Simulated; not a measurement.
`F[B-]1(F)OC=CC=[O+]1` and `[CH3][Ti-]1([Cl])([Cl])[O]C=CC=[O+]1` differ in one atom or group.

PBE0-D4/def2-TZVP geometries, multiplicity 1.

Scalar relativity is left out up to krypton.

| property | `F[B-]1(F)OC=CC=[O+]1` |
| --- | --- |
| HOMO energy (PBE0/def2-TZVPP) / eV | -8.31 |
| size of the dipole moment (PBE/def2-TZVPP) / D | 5.75 |
| LUMO energy (ωB97M-V/def2-TZVPP) / eV | -0.64 |
| HOMO energy (ωB97M-V/def2-TZVPP) / eV | -10.45 |
| HOMO–LUMO gap (PBE/def2-TZVPP) / eV | 3.45 |
| size of the dipole moment (ωB97M-V/def2-TZVPP) / D | 6.14 |

Problem. Give the same properties after the change, and the shifts. (Estimate.)

Solution. Computed: 
```
                                          property  `[CH3][Ti-]1([Cl])([Cl])[O]C=CC=[O+]1`  shift
                HOMO energy (PBE0/def2-TZVPP) / eV                                   -8.01   0.30
    size of the dipole moment (PBE/def2-TZVPP) / D                                    5.44  -0.31
             LUMO energy (ωB97M-V/def2-TZVPP) / eV                                   -0.76  -0.12
             HOMO energy (ωB97M-V/def2-TZVPP) / eV                                  -10.16   0.29
               HOMO–LUMO gap (PBE/def2-TZVPP) / eV                                    2.87  -0.58
size of the dipole moment (ωB97M-V/def2-TZVPP) / D                                    5.89  -0.25
```

Dipoles are sizes alone; their direction can turn.

Wall-clock times of runs on species here (11 to 15 atoms): PBE0-D4/def2-TZVPP single point (2 runs), 3.9 to 8 s each on 4 to 5 threads, plus one NVIDIA H100 GPU for one of the runs; PBE0-D4/def2-TZVP vibrational analysis (2 runs), 4.2 to 4.3 min each on 4 to 5 threads, plus one NVIDIA H100 GPU for one of the runs. They ran on AMD EPYC 7R13 or Arm Neoverse V2. The hosts and some GPUs were shared with other jobs. The program was a development build.
